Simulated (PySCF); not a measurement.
PySCF input for C2H6AlCl, SMILES [Al]([Cl])([CH3])[CH3] (connectivity only; charge and spin as stated), charge -1, multiplicity 2, PBE/def2-SVPD. The structure is a stationary point at B3LYP-D3(BJ)/def2-SVPD. The spin state was assumed, not searched. At this level the highest occupied orbital lies above zero (+0.042 hartree), so the extra electron is held in by the finite basis, and the polarizability, multipoles and populations depend on how diffuse that basis is. The isomer is the one that the SMILES or the coordinates give; other isomers of the formula were not compared.

```python
import numpy as np
from pyscf import gto, scf, dft, lo
from pyscf.data import radii
from pyscf.prop.polarizability import uks as pol

mol = gto.M(
    atom='''
    Al    0.45223175   -0.55234232   -0.00000000
    C     1.26496045    0.23618044    1.66559129
    H     2.34611385    0.01801293    1.73742925
    H     0.79141721   -0.12837727    2.59235504
    H     1.15031322    1.33781979    1.65041419
    C     1.26496046    0.23618044   -1.66559128
    H     1.15031323    1.33781979   -1.65041418
    H     0.79141721   -0.12837727   -2.59235504
    H     2.34611386    0.01801293   -1.73742924
    Cl   -1.74318981    0.11125729   -0.00000000
    ''',
    basis='def2-SVPD',
    charge=-1,
    spin=1,
    max_memory=1600,
    verbose=4,
)
mf = dft.UKS(mol, xc='pbe').density_fit(auxbasis='def2-universal-jkfit')
mf.grids.level = 3
mf.conv_tol = 1e-10
mf.max_cycle = 100
mf.kernel()
fine, coarse = mf.grids, dft.Grids(mol).set(level=1).build(with_non0tab=True)
for _ in range(3):  # follow internal instabilities
    mf.grids = coarse
    mo, _, stable, _ = mf.stability(return_status=True, nroots=4)
    mf.grids = fine
    if stable:
        break
    mf.kernel(mf.make_rdm1(mo, mf.mo_occ))
mf.analyze()

# [left out here: the lines that compute and print the populations, bond orders and multipoles]
```

Output:

```
[...]
spin_pop of  4 H 2px       0.00002
spin_pop of  4 H 2py       0.00008
spin_pop of  4 H 2pz       0.00001
spin_pop of  4 H 3px       0.00002
spin_pop of  4 H 3py       0.00025
spin_pop of  4 H 3pz       0.00009
spin_pop of  5 C 1s        0.00000
spin_pop of  5 C 2s        0.01279
spin_pop of  5 C 3s        0.00062
spin_pop of  5 C 4s        0.00562
spin_pop of  5 C 2px       0.00351
spin_pop of  5 C 2py       0.00539
spin_pop of  5 C 2pz       0.01255
spin_pop of  5 C 3px       0.00001
spin_pop of  5 C 3py       0.00050
spin_pop of  5 C 3pz      -0.00001
spin_pop of  5 C 3dxy      0.00001
spin_pop of  5 C 3dyz      0.00002
spin_pop of  5 C 3dz^2     0.00000
spin_pop of  5 C 3dxz      0.00004
spin_pop of  5 C 3dx2-y2    0.00002
spin_pop of  5 C 4dxy      0.00015
spin_pop of  5 C 4dyz      0.00031
spin_pop of  5 C 4dz^2     0.00001
spin_pop of  5 C 4dxz      0.00000
spin_pop of  5 C 4dx2-y2    0.00000
spin_pop of  6 H 1s        0.02159
spin_pop of  6 H 2s        0.00280
spin_pop of  6 H 2px       0.00002
spin_pop of  6 H 2py       0.00008
spin_pop of  6 H 2pz       0.00001
spin_pop of  6 H 3px       0.00002
spin_pop of  6 H 3py       0.00025
spin_pop of  6 H 3pz       0.00009
spin_pop of  7 H 1s       -0.00143
spin_pop of  7 H 2s        0.00035
spin_pop of  7 H 2px      -0.00001
spin_pop of  7 H 2py      -0.00004
spin_pop of  7 H 2pz       0.00001
spin_pop of  7 H 3px       0.00001
spin_pop of  7 H 3py      -0.00001
spin_pop of  7 H 3pz       0.00009
spin_pop of  8 H 1s       -0.00008
spin_pop of  8 H 2s        0.00062
spin_pop of  8 H 2px       0.00007
spin_pop of  8 H 2py      -0.00004
spin_pop of  8 H 2pz      -0.00004
spin_pop of  8 H 3px       0.00025
spin_pop of  8 H 3py       0.00000
spin_pop of  8 H 3pz      -0.00000
spin_pop of  9 Cl 1s        0.00000
spin_pop of  9 Cl 2s        0.00000
spin_pop of  9 Cl 3s        0.00078
spin_pop of  9 Cl 4s        0.00072
spin_pop of  9 Cl 5s        0.00191
spin_pop of  9 Cl 2px       0.00000
spin_pop of  9 Cl 2py       0.00000
spin_pop of  9 Cl 2pz      -0.00000
spin_pop of  9 Cl 3px       0.00147
spin_pop of  9 Cl 3py       0.02657
spin_pop of  9 Cl 3pz      -0.00061
spin_pop of  9 Cl 4px      -0.00005
spin_pop of  9 Cl 4py       0.00097
spin_pop of  9 Cl 4pz       0.00003
spin_pop of  9 Cl 5px      -0.00001
spin_pop of  9 Cl 5py       0.00007
spin_pop of  9 Cl 5pz       0.00001
spin_pop of  9 Cl 3dxy      0.00006
spin_pop of  9 Cl 3dyz      0.00000
spin_pop of  9 Cl 3dz^2     0.00007
spin_pop of  9 Cl 3dxz     -0.00004
spin_pop of  9 Cl 3dx2-y2    0.00015
spin_pop of  9 Cl 4dxy      0.00019
spin_pop of  9 Cl 4dyz     -0.00000
spin_pop of  9 Cl 4dz^2     0.00006
spin_pop of  9 Cl 4dxz      0.00001
spin_pop of  9 Cl 4dx2-y2    0.00013
 ** Mulliken Spin Density (per atom)  **
spin density of  0 Al =      0.83518
spin density of  1 C =      0.04154
spin density of  2 H =      0.00079
spin density of  3 H =     -0.00102
spin density of  4 H =      0.02486
spin density of  5 C =      0.04154
spin density of  6 H =      0.02486
spin density of  7 H =     -0.00102
spin density of  8 H =      0.00079
spin density of  9 Cl =      0.03248
 ** Mulliken pop alpha/beta on meta-lowdin orthogonal AOs **
 ** Mulliken pop       alpha | beta **
pop of  0 Al 1s        0.99999 | 0.99999
pop of  0 Al 2s        0.99987 | 0.99978
pop of  0 Al 3s        0.64874 | 0.41534
pop of  0 Al 4s        0.01704 | 0.00191
pop of  0 Al 5s        0.03291 | 0.00013
pop of  0 Al 2px       0.99984 | 0.99985
pop of  0 Al 2py       0.99987 | 0.99986
pop of  0 Al 2pz       0.99986 | 0.99986
pop of  0 Al 3px       0.19205 | 0.18530
pop of  0 Al 3py       0.59336 | 0.08080
pop of  0 Al 3pz       0.26800 | 0.26039
pop of  0 Al 4px       0.00336 | 0.00333
pop of  0 Al 4py       0.00736 | 0.00067
pop of  0 Al 4pz       0.00261 | 0.00295
pop of  0 Al 3dxy      0.00252 | 0.00190
pop of  0 Al 3dyz      0.00133 | 0.00189
pop of  0 Al 3dz^2     0.00502 | 0.00159
pop of  0 Al 3dxz      0.00289 | 0.00275
pop of  0 Al 3dx2-y2    0.00815 | 0.00186
pop of  0 Al 4dxy      0.00156 | 0.00011
pop of  0 Al 4dyz      0.00021 | 0.00021
pop of  0 Al 4dz^2     0.00290 | 0.00020
pop of  0 Al 4dxz      0.00014 | 0.00016
pop of  0 Al 4dx2-y2    0.00660 | 0.00016
pop of  1 C 1s        0.99992 | 0.99992
pop of  1 C 2s        0.55242 | 0.53963
pop of  1 C 3s        0.00166 | 0.00104
pop of  1 C 4s        0.00840 | 0.00278
pop of  1 C 2px       0.56240 | 0.55890
pop of  1 C 2py       0.56502 | 0.55963
pop of  1 C 2pz       0.63172 | 0.61917
pop of  1 C 3px       0.00104 | 0.00103
pop of  1 C 3py       0.00149 | 0.00099
pop of  1 C 3pz       0.00131 | 0.00132
pop of  1 C 3dxy      0.00005 | 0.00004
pop of  1 C 3dyz      0.00004 | 0.00003
pop of  1 C 3dz^2     0.00012 | 0.00012
pop of  1 C 3dxz      0.00011 | 0.00007
pop of  1 C 3dx2-y2    0.00026 | 0.00024
pop of  1 C 4dxy      0.00029 | 0.00013
pop of  1 C 4dyz      0.00055 | 0.00023
pop of  1 C 4dz^2     0.00044 | 0.00043
pop of  1 C 4dxz      0.00037 | 0.00037
pop of  1 C 4dx2-y2    0.00057 | 0.00057
pop of  2 H 1s        0.45475 | 0.45483
pop of  2 H 2s        0.00255 | 0.00193
pop of  2 H 2px       0.00042 | 0.00035
pop of  2 H 2py       0.00016 | 0.00019
pop of  2 H 2pz       0.00038 | 0.00042
pop of  2 H 3px       0.00052 | 0.00027
pop of  2 H 3py       0.00004 | 0.00004
pop of  2 H 3pz       0.00019 | 0.00019
pop of  3 H 1s        0.45081 | 0.45224
pop of  3 H 2s        0.00246 | 0.00212
pop of  3 H 2px       0.00021 | 0.00022
pop of  3 H 2py       0.00015 | 0.00019
pop of  3 H 2pz       0.00051 | 0.00050
pop of  3 H 3px       0.00010 | 0.00010
pop of  3 H 3py       0.00006 | 0.00006
pop of  3 H 3pz       0.00039 | 0.00030
pop of  4 H 1s        0.46634 | 0.44475
pop of  4 H 2s        0.00479 | 0.00199
pop of  4 H 2px       0.00019 | 0.00017
pop of  4 H 2py       0.00044 | 0.00036
pop of  4 H 2pz       0.00039 | 0.00038
pop of  4 H 3px       0.00012 | 0.00010
pop of  4 H 3py       0.00045 | 0.00020
pop of  4 H 3pz       0.00028 | 0.00020
pop of  5 C 1s        0.99992 | 0.99992
pop of  5 C 2s        0.55242 | 0.53963
pop of  5 C 3s        0.00166 | 0.00104
pop of  5 C 4s        0.00840 | 0.00278
pop of  5 C 2px       0.56240 | 0.55890
pop of  5 C 2py       0.56502 | 0.55963
pop of  5 C 2pz       0.63172 | 0.61917
pop of  5 C 3px       0.00104 | 0.00103
pop of  5 C 3py       0.00149 | 0.00099
pop of  5 C 3pz       0.00131 | 0.00132
pop of  5 C 3dxy      0.00005 | 0.00004
pop of  5 C 3dyz      0.00004 | 0.00003
pop of  5 C 3dz^2     0.00012 | 0.00012
pop of  5 C 3dxz      0.00011 | 0.00007
pop of  5 C 3dx2-y2    0.00026 | 0.00024
pop of  5 C 4dxy      0.00029 | 0.00013
pop of  5 C 4dyz      0.00055 | 0.00023
pop of  5 C 4dz^2     0.00044 | 0.00043
pop of  5 C 4dxz      0.00037 | 0.00037
pop of  5 C 4dx2-y2    0.00057 | 0.00057
pop of  6 H 1s        0.46634 | 0.44475
pop of  6 H 2s        0.00479 | 0.00199
pop of  6 H 2px       0.00019 | 0.00017
pop of  6 H 2py       0.00044 | 0.00036
pop of  6 H 2pz       0.00039 | 0.00038
pop of  6 H 3px       0.00012 | 0.00010
pop of  6 H 3py       0.00045 | 0.00020
pop of  6 H 3pz       0.00028 | 0.00020
pop of  7 H 1s        0.45081 | 0.45224
pop of  7 H 2s        0.00246 | 0.00212
pop of  7 H 2px       0.00021 | 0.00022
pop of  7 H 2py       0.00015 | 0.00019
pop of  7 H 2pz       0.00051 | 0.00050
pop of  7 H 3px       0.00010 | 0.00010
pop of  7 H 3py       0.00006 | 0.00006
pop of  7 H 3pz       0.00039 | 0.00030
pop of  8 H 1s        0.45475 | 0.45483
pop of  8 H 2s        0.00255 | 0.00193
pop of  8 H 2px       0.00042 | 0.00035
pop of  8 H 2py       0.00016 | 0.00019
pop of  8 H 2pz       0.00038 | 0.00042
pop of  8 H 3px       0.00052 | 0.00027
pop of  8 H 3py       0.00004 | 0.00004
pop of  8 H 3pz       0.00019 | 0.00019
pop of  9 Cl 1s        1.00000 | 1.00000
pop of  9 Cl 2s        0.99989 | 0.99989
pop of  9 Cl 3s        0.93676 | 0.93599
pop of  9 Cl 4s        0.00147 | 0.00075
pop of  9 Cl 5s        0.00275 | 0.00084
pop of  9 Cl 2px       0.99995 | 0.99995
pop of  9 Cl 2py       0.99995 | 0.99995
pop of  9 Cl 2pz       0.99995 | 0.99995
pop of  9 Cl 3px       0.88013 | 0.87867
pop of  9 Cl 3py       0.96976 | 0.94319
pop of  9 Cl 3pz       0.97335 | 0.97395
pop of  9 Cl 4px       0.00087 | 0.00092
pop of  9 Cl 4py       0.00250 | 0.00153
pop of  9 Cl 4pz       0.00246 | 0.00243
pop of  9 Cl 5px       0.00009 | 0.00010
pop of  9 Cl 5py       0.00016 | 0.00009
pop of  9 Cl 5pz       0.00015 | 0.00015
pop of  9 Cl 3dxy      0.00089 | 0.00083
pop of  9 Cl 3dyz      0.00004 | 0.00004
pop of  9 Cl 3dz^2     0.00061 | 0.00054
pop of  9 Cl 3dxz      0.00034 | 0.00038
pop of  9 Cl 3dx2-y2    0.00126 | 0.00111
pop of  9 Cl 4dxy      0.00026 | 0.00007
pop of  9 Cl 4dyz      0.00004 | 0.00004
pop of  9 Cl 4dz^2     0.00012 | 0.00006
pop of  9 Cl 4dxz      0.00001 | 0.00001
pop of  9 Cl 4dx2-y2    0.00025 | 0.00012
In total            25.00000 | 24.00000
 [note: PySCF takes these on meta-Lowdin orbitals]
 ** Mulliken atomic charges   ( Nelec_alpha | Nelec_beta ) **
charge of  0Al =      0.24281  (     6.79619      5.96100 )
charge of  1C =     -0.61479  (     3.32817      3.28663 )
charge of  2H =      0.08274  (     0.45902      0.45823 )
charge of  3H =      0.08959  (     0.45469      0.45571 )
charge of  4H =      0.07885  (     0.47300      0.44815 )
charge of  5C =     -0.61479  (     3.32817      3.28663 )
charge of  6H =      0.07885  (     0.47300      0.44815 )
charge of  7H =      0.08959  (     0.45469      0.45571 )
charge of  8H =      0.08274  (     0.45902      0.45823 )
charge of  9Cl =     -0.51558  (     8.77403      8.74155 )

WARN: System has nonzero charge -1; the dipole moment is origin-dependent.
Location of origin: [0. 0. 0.]

Dipole moment(X, Y, Z, Debye):  0.81221,  1.79391, -0.00000
Mulliken charges [ 0.3617  0.0465 -0.1085 -0.1449 -0.1047  0.0465 -0.1047 -0.1449 -0.1085
 -0.7384] spin [ 1.0235  0.0273 -0.0137 -0.0138  0.0158  0.0273  0.0158 -0.0138 -0.0137
 -0.0548]
lowdin charges [ 0.2444 -0.0626 -0.1327 -0.1292 -0.1208 -0.0626 -0.1208 -0.1292 -0.1327
 -0.3537] spin [0.7153 0.0791 0.0042 0.0031 0.0142 0.0791 0.0142 0.0031 0.0042 0.0833]
meta_lowdin charges [ 0.2428 -0.6148  0.0827  0.0896  0.0788 -0.6148  0.0788  0.0896  0.0827
 -0.5156] spin [ 8.352e-01  4.150e-02  8.000e-04 -1.000e-03  2.490e-02  4.150e-02
  2.490e-02 -1.000e-03  8.000e-04  3.250e-02]
bond order Al1-C2: Mayer 0.763, Wiberg (Lowdin) 0.836
bond order Al1-H3: Mayer 0.060, Wiberg (Lowdin) 0.145
bond order C2-H3: Mayer 1.045, Wiberg (Lowdin) 1.067
bond order Al1-H4: Mayer 0.017, Wiberg (Lowdin) 0.143
bond order C2-H4: Mayer 1.091, Wiberg (Lowdin) 1.063
bond order H3-H4: Mayer 0.058, Wiberg (Lowdin) 0.193
bond order Al1-H5: Mayer 0.111, Wiberg (Lowdin) 0.146
bond order C2-H5: Mayer 1.040, Wiberg (Lowdin) 1.053
bond order H3-H5: Mayer 0.097, Wiberg (Lowdin) 0.190
bond order H4-H5: Mayer 0.071, Wiberg (Lowdin) 0.190
bond order Al1-C6: Mayer 0.763, Wiberg (Lowdin) 0.836
bond order C2-C6: Mayer 0.058, Wiberg (Lowdin) 0.116
bond order Al1-H7: Mayer 0.111, Wiberg (Lowdin) 0.146
bond order C6-H7: Mayer 1.040, Wiberg (Lowdin) 1.053
bond order Al1-H8: Mayer 0.017, Wiberg (Lowdin) 0.143
bond order C6-H8: Mayer 1.091, Wiberg (Lowdin) 1.063
bond order H7-H8: Mayer 0.071, Wiberg (Lowdin) 0.190
bond order Al1-H9: Mayer 0.060, Wiberg (Lowdin) 0.145
bond order C6-H9: Mayer 1.045, Wiberg (Lowdin) 1.067
bond order H7-H9: Mayer 0.097, Wiberg (Lowdin) 0.190
bond order H8-H9: Mayer 0.058, Wiberg (Lowdin) 0.193
bond order Al1-Cl10: Mayer 0.239, Wiberg (Lowdin) 1.407
bond order C2-Cl10: Mayer 0.071, Wiberg (Lowdin) 0.158
bond order C6-Cl10: Mayer 0.071, Wiberg (Lowdin) 0.158
dipole / D [ 0.8122  1.7939 -0.    ] traceless quadrupole (Buckingham) / D A [[-4.6341  2.0274 -0.    ]
 [ 2.0274  2.5468 -0.    ]
 [-0.     -0.      2.0874]]
ESP charges [-0.4763  0.1938 -0.1204 -0.0967 -0.0265  0.1938 -0.0265 -0.0967 -0.1204
 -0.4241]
Isotropic polarizability 121.807606387
Polarizability anisotropy 7.12773304805
```

The calculation finished and met its thresholds. The polarizability anisotropy that PySCF prints uses only the diagonal elements of the tensor in this frame. It leaves out the xy element (−4.75 bohr³), so it is smaller than the true, rotation-invariant anisotropy.

Cost: about 5 core-minutes (a rough figure).
